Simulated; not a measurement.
The numbers below are computed, except where a source is named.
All-electron atom: Ni VI in [Ar] 3d4 4s1 (not the ground configuration).

Code: a radial shooting solver on a logarithmic mesh with Libxc functionals. Model: scalar-relativistic Kohn-Sham, r2SCAN, spin-polarised, spherical densities, finite nucleus; open shells are filled with parallel spins first; meta-GGA in the generalised Kohn-Sham scheme; Fermi nuclear charge, rms radius 3.7757 fm.

Energy parts (hartree):
total: -1512.40127
kinetic: 1533.82427
electron-nucleus: -3545.18923
Hartree: 559.42733
exchange-correlation: -60.46365

Orbitals (lengths in bohr, moments of r in powers of bohr; <r^-3> diverges for s and p1/2):
orbital  occ.  eigenvalue (hartree)      <r>   <1/r>  <r^-3>
1s up       1             -306.5693  0.05410   28.09       -
1s down     1             -306.5656  0.05411   28.09       -
2s up       1             -40.43696   0.2447   6.082       -
2s down     1             -40.28012   0.2440   6.098       -
2p up       3             -35.26186   0.2155   5.951   622.7
2p down     3             -35.14209   0.2148   5.966   626.1
3s up       1              -7.91670   0.7095   2.004       -
3s down     1              -7.62040   0.7150   1.981       -
3p up       3              -6.36291   0.7299   1.879   89.87
3p down     3              -6.06487   0.7363   1.857   87.19
3d up       4              -3.88482   0.7607   1.640   9.990
3d down     0              -3.56696   0.7708   1.622   9.784
4s up       1              -2.43524    1.773  0.7595       -

The highest occupied level is 4s up at -66.266 eV. The configuration is held as typed, so some empty levels lie below it. The density falls to 0.001 e/bohr^3 at r = 2.91 bohr. Spin moment in Bohr magnetons: 5. Summed over all electrons, <r^2> = 11.74 bohr^2, which gives a Langevin (diamagnetic) susceptibility term of -9.3 x 10^-6 cm^3/mol. The electron density at the nucleus is 1.98e+04 e/bohr^3 (large components only). The spin density at the nucleus is 23.96 e/bohr^3 (1s 0.36, 2s -4.60, 3s 3.86, 4s 24.36).

Run time: the run behind this took 0.2 s of wall time on one thread (processor not recorded).
